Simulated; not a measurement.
Results of a calculation; reference values are marked as such.
Species: Au IV. Configuration: [Xe] 4f14 5d7.75 6s0.25 (fractional occupations, a model configuration). Code: a radial shooting solver on a logarithmic mesh with Libxc functionals. Model: Dirac Kohn-Sham, B86b exchange with PBE correlation, spin-unpolarised, spherical densities, finite nucleus; open shells are shared between the two j in proportion to 2j + 1; Fermi nuclear charge, rms radius 5.4371 fm.

Normalised radial functions P(r) = r R(r) (large component), r in bohr:

```
   r/bohr * 4f5/2, o 4f7/2, + 5p1/2 (the largest magnitude, 1.43, reaches the edge; | marks zero, & curves that meet)
 0.003255                             &+
 0.005054                             &+
 0.007911                             & +
  0.01228                             &  +
  0.01923                             &    +
  0.02985                             &     +
  0.04672                             |&  +
  0.07255                            +| &
   0.1136                     +       |     &
   0.1763                         +   |             o*
    0.276                             |         +             o*
   0.4285                             |     +                    &
   0.6707             +               |                 &
    1.041        +                    |      &
     1.63                     +       |*o
    2.531                            +&
    3.961                             &
     6.15                             &
```

4f5/2: eigenvalue -120.67 eV, 0 radial nodes, <r> = 0.495 bohr, 90 % of the charge inside 0.795 bohr. 4f7/2: eigenvalue -116.86 eV, 0 radial nodes, <r> = 0.502 bohr, 90 % of the charge inside 0.806 bohr. 5p1/2: eigenvalue -108.82 eV, 3 radial nodes at r = 0.0668, 0.198, 0.487 bohr, <r> = 0.996 bohr, 90 % of the charge inside 1.44 bohr.

Run time: the run behind this took 0.22 s of wall time on one thread of Arm Neoverse N1. The host was shared with other jobs.
